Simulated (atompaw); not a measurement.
## Building the PAW (atompaw) potential for Ti (Z = 22) (PBE, scalar-relativistic).

- Element: titanium
- Generator: atompaw 4.2.0.5
- Type: PAW
- Functional: PBE
- Relativity: scalar-relativistic
- Frozen core: [Ne]
- Valence charge: 12
- Reference configuration: 3s2 3p6 3d2 4s1.5 4p0.5
- Partial waves: 3s (bound): rc 1.40 bohr; 4s (bound): rc 1.55 bohr; 3p (bound): rc 1.30 bohr; 4p (bound): rc 2.10 bohr; 3d (bound): rc 2.10 bohr; 3d channel at 0.15 Ry: rc 2.10 bohr; 4f channel at 0.5 Ry: rc 1.45 bohr; 4f channel at 1.9 Ry: rc 2.10 bohr
- Local potential: troulliermartins scheme with l = 4 at 0 Ry, radius 1.45 bohr
- Core correction: smooth core density matched at 2.10 bohr
- Augmentation charge: besselshape compensation charge, radius 1.90 bohr; PAW radius 2.10 bohr; waves and projectors: custom rrkj gramschmidtortho

All-electron outer shells of the reference configuration (PBE, scalar-relativistic, ld1.x):

```
shell  level (eV)  outermost node (bohr)  outermost maximum (bohr)
   2s     -537.60                   0.09                      0.27
   2p     -444.93                      –                      0.22
   3s      -63.32                   0.40                      0.87
   3p      -39.55                   0.37                      0.90
   3d       -4.89                      –                      0.98
   4s       -4.86                   1.24                      2.88
   4p       -1.79                   1.38                      3.75
```

Problem. Is a potential produced?

Solution. No. atompaw 4.2.0.5 stopped with "atompaw: The overlap operator has at least one negative eigenvalue!": the overlap operator built from these waves and projectors is not positive definite.

Timing: the atompaw run behind this lasted 4.5 s of wall time on one thread (processor not recorded).
